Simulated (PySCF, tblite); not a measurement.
Isomers of C4H9F3Si2, one GFN2-xTB conformer each. Single-point energies are computed at PBE0/pcSseg-1 (PySCF, gas phase, no added dispersion term), electronic only.

| SMILES | GFN2-xTB relative energy (kJ/mol) |
| --- | --- |
| C[SiH2]/C=C(/[SiH3])C(F)(F)F | 77.8 |
| FC(F)(F)[SiH2][SiH2]C1CC1 | 109.1 |
| FC(F)[Si@@H]1C[SiH2][C@H](F)C1 | 79.0 |
| C[Si@H]1C[Si@H](C(F)(F)F)C1 | 121.3 |
| FC(F)(F)CC1[SiH2]C[SiH2]1 | 67.2 |
| C=C[Si@H](C[SiH3])C(F)(F)F | 141.8 |
| FC(F)(F)[Si@H]1CCC[SiH2]1 | 52.1 |
| C=C[SiH2]C[SiH2]C(F)(F)F | 143.4 |
| FC(F)(F)[C@@H]1CC[SiH2][SiH2]1 | 0.0 |
| C[SiH2]/C=C(\[SiH3])C(F)(F)F | 81.1 |

Conformers: `[CH3:1][SiH2:2]/[CH:3]=[C:4](/[SiH3:5])[C:6]([F:7])([F:8])[F:9]` with C1–Si2–C3–C4 91°; `[F:1][C:2]([F:3])([F:4])[SiH2:5][SiH2:6][CH:7]1[CH2:8][CH2:9]1` with C2–Si5–Si6–C7 180°, Si5–Si6–C7–C8 -86°; `[F:1][CH:2]([F:3])[Si@@H:4]1[CH2:5][SiH2:6][C@H:7]([F:8])[CH2:9]1` with F1–C2–Si4–C5 -60°, C2–Si4–C5–Si6 -102°, Si4–C5–Si6–C7 8°, C5–Si6–C7–F8 85°, Si6–C7–C9–Si4 42°; `[F:1][C:2]([F:3])([F:4])[CH2:5][CH:6]1[SiH2:7][CH2:8][SiH2:9]1` with C2–C5–C6–Si7 179°, C5–C6–Si7–C8 -132°, C6–Si7–C8–Si9 9°, Si7–C8–Si9–C6 -9°, C5–C6–Si9–C8 131°; `[CH2:1]=[CH:2][Si@H:3]([CH2:4][SiH3:5])[C:6]([F:7])([F:8])[F:9]` with C1–C2–Si3–C4 -29°, C2–Si3–C4–Si5 -171°; `[F:1][C:2]([F:3])([F:4])[Si@H:5]1[CH2:6][CH2:7][CH2:8][SiH2:9]1` with C2–Si5–C6–C7 145°, Si5–C6–C7–C8 -53°, C6–C7–C8–Si9 53°, C7–C8–Si9–Si5 -26°; `[CH2:1]=[CH:2][SiH2:3][CH2:4][SiH2:5][C:6]([F:7])([F:8])[F:9]` with C1–C2–Si3–C4 -125°, C2–Si3–C4–Si5 -170°, Si3–C4–Si5–C6 -55°; `[F:1][C:2]([F:3])([F:4])[C@@H:5]1[CH2:6][CH2:7][SiH2:8][SiH2:9]1` with C2–C5–C6–C7 -175°, C5–C6–C7–Si8 52°, C6–C7–Si8–Si9 -27°, C7–Si8–Si9–C5 0°; `[CH3:1][SiH2:2]/[CH:3]=[C:4](\[SiH3:5])[C:6]([F:7])([F:8])[F:9]` with C1–Si2–C3–C4 87°.

**Question.** What does PBE0/pcSseg-1 give for the same structures?

**Answer.** 
```json
{"SMILES": "C[Si@H]1C[Si@H](C(F)(F)F)C1", "PBE0/pcSseg-1 E (Eh)": "-1035.60911", "PBE0/pcSseg-1 (kJ/mol)": "0.0", "GFN2-xTB (kJ/mol)": "121.3", "point group": "Cs"}
{"SMILES": "FC(F)(F)[C@@H]1CC[SiH2][SiH2]1", "PBE0/pcSseg-1 E (Eh)": "-1035.60131", "PBE0/pcSseg-1 (kJ/mol)": "20.5", "GFN2-xTB (kJ/mol)": "0.0", "point group": "C1"}
{"SMILES": "FC(F)(F)CC1[SiH2]C[SiH2]1", "PBE0/pcSseg-1 E (Eh)": "-1035.59468", "PBE0/pcSseg-1 (kJ/mol)": "37.9", "GFN2-xTB (kJ/mol)": "67.2", "point group": "C1"}
{"SMILES": "FC(F)(F)[Si@H]1CCC[SiH2]1", "PBE0/pcSseg-1 E (Eh)": "-1035.59459", "PBE0/pcSseg-1 (kJ/mol)": "38.1", "GFN2-xTB (kJ/mol)": "52.1", "point group": "C1"}
{"SMILES": "FC(F)[Si@@H]1C[SiH2][C@H](F)C1", "PBE0/pcSseg-1 E (Eh)": "-1035.58194", "PBE0/pcSseg-1 (kJ/mol)": "71.3", "GFN2-xTB (kJ/mol)": "79.0", "point group": "C1"}
{"SMILES": "C=C[Si@H](C[SiH3])C(F)(F)F", "PBE0/pcSseg-1 E (Eh)": "-1035.56664", "PBE0/pcSseg-1 (kJ/mol)": "111.5", "GFN2-xTB (kJ/mol)": "141.8", "point group": "C1"}
{"SMILES": "C[SiH2]/C=C(\\[SiH3])C(F)(F)F", "PBE0/pcSseg-1 E (Eh)": "-1035.56651", "PBE0/pcSseg-1 (kJ/mol)": "111.8", "GFN2-xTB (kJ/mol)": "81.1", "point group": "C1"}
{"SMILES": "C[SiH2]/C=C(/[SiH3])C(F)(F)F", "PBE0/pcSseg-1 E (Eh)": "-1035.56625", "PBE0/pcSseg-1 (kJ/mol)": "112.5", "GFN2-xTB (kJ/mol)": "77.8", "point group": "C1"}
{"SMILES": "C=C[SiH2]C[SiH2]C(F)(F)F", "PBE0/pcSseg-1 E (Eh)": "-1035.56549", "PBE0/pcSseg-1 (kJ/mol)": "114.5", "GFN2-xTB (kJ/mol)": "143.4", "point group": "C1"}
{"SMILES": "FC(F)(F)[SiH2][SiH2]C1CC1", "PBE0/pcSseg-1 E (Eh)": "-1035.55038", "PBE0/pcSseg-1 (kJ/mol)": "154.2", "GFN2-xTB (kJ/mol)": "109.1", "point group": "C1"}
```

GFN2-xTB puts FC(F)(F)[C@@H]1CC[SiH2][SiH2]1 lowest instead; measured from each level's own lowest isomer, the values differ by up to 121.3 kJ/mol (C[Si@H]1C[Si@H](C(F)(F)F)C1: 121.3 against 0.0). As drawn, the lowest has a four-membered ring, which the highest lacks; the highest has a three-membered ring and an Si–Si bond, which the lowest lacks. Neighbours about 10 kJ/mol apart or less (FC(F)(F)CC1[SiH2]C[SiH2]1 and FC(F)(F)[Si@H]1CCC[SiH2]1; C=C[Si@H](C[SiH3])C(F)(F)F and C[SiH2]/C=C(\[SiH3])C(F)(F)F; C[SiH2]/C=C(\[SiH3])C(F)(F)F and C[SiH2]/C=C(/[SiH3])C(F)(F)F; C[SiH2]/C=C(/[SiH3])C(F)(F)F and C=C[SiH2]C[SiH2]C(F)(F)F) can change places with a better method, another conformer or zero-point energy. C[SiH2]/C=C(\[SiH3])C(F)(F)F and C[SiH2]/C=C(/[SiH3])C(F)(F)F are stereoisomers, 0.7 kJ/mol apart in the conformers taken.

**Question.** Which frontier levels, dipoles and rotational constants go with these structures?

**Answer.** 
| SMILES | HOMO (eV, PBE0/pcSseg-1) | LUMO (eV) | dipole (D) | A, B, C (MHz) |
| --- | --- | --- | --- | --- |
| C[Si@H]1C[Si@H](C(F)(F)F)C1 | -8.11 | 0.01 | 3.52 | 2590, 617.1, 606.5 |
| FC(F)(F)[C@@H]1CC[SiH2][SiH2]1 | -8.21 | -0.29 | 2.70 | 2173, 757.3, 642.7 |
| FC(F)(F)CC1[SiH2]C[SiH2]1 | -8.06 | -0.24 | 2.48 | 2266, 661.2, 578.6 |
| FC(F)(F)[Si@H]1CCC[SiH2]1 | -8.13 | -0.60 | 3.14 | 1963, 750.0, 653.6 |
| FC(F)[Si@@H]1C[SiH2][C@H](F)C1 | -8.10 | 0.25 | 3.52 | 1799, 773.9, 686.6 |
| C=C[Si@H](C[SiH3])C(F)(F)F | -8.33 | -0.79 | 3.21 | 1173, 957.3, 607.1 |
| C[SiH2]/C=C(\[SiH3])C(F)(F)F | -8.45 | -1.54 | 2.75 | 1732, 656.0, 565.7 |
| C[SiH2]/C=C(/[SiH3])C(F)(F)F | -8.39 | -1.54 | 2.23 | 1611, 784.5, 639.4 |
| C=C[SiH2]C[SiH2]C(F)(F)F | -8.07 | -0.53 | 3.20 | 2304, 522.4, 480.5 |
| FC(F)(F)[SiH2][SiH2]C1CC1 | -8.29 | -0.69 | 3.70 | 2981, 463.7, 448.7 |

**Question.** What happens when harmonic zero-point energies from GFN2-xTB frequencies are added?

**Answer.** 
```tsv
SMILES	ZPE (kJ/mol)	electronic (kJ/mol)	with ZPE (kJ/mol)
C[Si@H]1C[Si@H](C(F)(F)F)C1	314.2	0.0	0.0
FC(F)(F)[C@@H]1CC[SiH2][SiH2]1	312.7	20.5	19.0
FC(F)(F)CC1[SiH2]C[SiH2]1	307.5	37.9	31.2
FC(F)(F)[Si@H]1CCC[SiH2]1	316.8	38.1	40.7
FC(F)[Si@@H]1C[SiH2][C@H](F)C1	313.8	71.3	70.9
C=C[Si@H](C[SiH3])C(F)(F)F	298.1	111.5	95.4
C[SiH2]/C=C(\[SiH3])C(F)(F)F	293.9	111.8	91.6
C[SiH2]/C=C(/[SiH3])C(F)(F)F	295.1	112.5	93.4
C=C[SiH2]C[SiH2]C(F)(F)F	298.3	114.5	98.6
FC(F)(F)[SiH2][SiH2]C1CC1	305.4	154.2	145.5
```

The zero-point energies span 22.9 kJ/mol. The lowest isomer stays, but the order above it changes.

Wall time of the runs with 18 atoms in the input: PBE0/pcSseg-1 NMR shielding in PySCF (10 runs), 37 s to 2.7 min each. They ran on one thread of various Arm Neoverse and Intel Xeon processors. The times give a sense of scale. The hosts were shared, so the times are rough.
